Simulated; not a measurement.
Q: Neutral darmstadtium: order these configurations by energy. Method: scalar-relativistic Kohn-Sham, PBEsol, spin-polarised, spherical densities, finite nucleus; Fermi nuclear charge, rms radius of each element as measured or else 0.836 A^(1/3) + 0.57 fm; computed with a radial shooting solver on a logarithmic mesh with Libxc functionals. Open shells are filled with parallel spins first. [Rn] 5f14 6d10; [Rn] 5f14 6d7 7s2 7p1; [Rn] 5f14 6d8 7s1 7p1; [Rn] 5f14 6d8 7s2; [Rn] 5f14 6d9 7p1; [Rn] 5f14 6d9 7s1.

A: From the lowest, in eV above it: [Rn] 5f14 6d8 7s2 0.000; [Rn] 5f14 6d9 7s1 2.098; [Rn] 5f14 6d10 5.025; [Rn] 5f14 6d7 7s2 7p1 5.659; [Rn] 5f14 6d8 7s1 7p1 6.866; [Rn] 5f14 6d9 7p1 9.772.

Timing: 6 timed runs behind this needed 0.46 to 7.1 s of wall time each (median 0.53 s), on one thread (processor not recorded).
